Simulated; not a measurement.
Reactions of C₂H₉AlSi (`CC[SiH2][AlH2]`).

Computed with an electronic-structure code on PBE0-D4/def2-TZVP structures; ΔE is electronic, products minus reactants. CCSD(T)/CBS adds triple-zeta CCSD(T) − MP2 to the extrapolated MP2 energy (def2 sets, frozen cores). This one scheme is used for every species. Elements past krypton have def2 core potentials. For I outer-core shells are correlated without core-valence functions, which leaves a few kJ/mol of doubt a bond. Each species was taken in one conformer, which may not be the lowest. Close contacts that the SMILES don't draw, and that count in the energies: S···Al 2.53 Å in `F[SiH]([AlH2])S`; H···Al 1.99 Å in `[AlH2][SiH2][SiH]1C[SiH2]1`; H···Al 1.82 Å in `[AlH2][SiH2][O][AlH][SiH3]`.

```
                                                                     reaction  CCSD(T)/CBS(def2) (kcal/mol)
              `CC[SiH2][AlH2]` + `N=C(O)CS` → `CC[SiH2]CS` + `N=[C](O)[AlH2]`                             ?
                  `CC[SiH2][AlH2]` + `O[SiH3]` → `CC[SiH2]O[SiH3]` + `[AlH3]`                         -26.5
               `CC[SiH2][AlH2]` + `N=C(N)O` → `N=C(O)[NH][AlH2]` + `CC[SiH3]`                         -27.2
`CC[SiH2][AlH2]` + `F[SiH2][SiH](F)S` → `CC[SiH2][SiH2]F` + `F[SiH]([AlH2])S`                             ?
`CC[SiH2][AlH2]` + `OB[SiH]1C[SiH2]1` → `[AlH2][SiH2][SiH]1C[SiH2]1` + `CCBO`                         -14.3
                              `CC[SiH2][AlH2]` + NH₃ → `N[SiH2][AlH2]` + `CC`                         -10.8
                              `CC[SiH2][AlH2]` + H–F → `F[SiH2][AlH2]` + `CC`                         -30.2
   `CC[SiH2][AlH2]` + `[OH][AlH][SiH3]` → `[AlH2][SiH2][O][AlH][SiH3]` + `CC`                         -38.4
             `CC[SiH2][AlH2]` + `FBO[SiH3]` → `CC[SiH](F)[AlH2]` + `BO[SiH3]`                             ?
                `CC[SiH2][AlH2]` + `C=C(S)I` → `CC[SiH2]I` + `C=[C]([AlH2])S`                         -38.5
```

Q: Fill in the missing values. (An estimate is asked.)

A: the program gave: `CC[SiH2][AlH2]` + `N=C(O)CS` → `CC[SiH2]CS` + `N=[C](O)[AlH2]`: -3.4 kcal/mol; `CC[SiH2][AlH2]` + `F[SiH2][SiH](F)S` → `CC[SiH2][SiH2]F` + `F[SiH]([AlH2])S`: -1.0 kcal/mol; `CC[SiH2][AlH2]` + `FBO[SiH3]` → `CC[SiH](F)[AlH2]` + `BO[SiH3]`: +7.5 kcal/mol.

Largest T1 diagnostic: 0.015, for `OB[SiH]1C[SiH2]1`.

Wall times of runs on species here (2 to 15 atoms): PBE0-D4/def2-TZVP relaxation (29 runs), 0.76 to 51 s each on 2 to 4 threads, plus one NVIDIA H100 GPU for 2 of the runs; PBE0-D4/def2-TZVP vibrational analysis (19 runs), 1.2 s to 5 min each on 2 to 4 threads. They ran on various AMD EPYC, Arm Neoverse and Intel Xeon processors (where recorded). Some hosts and some GPUs were shared with other jobs. The program was a development build.
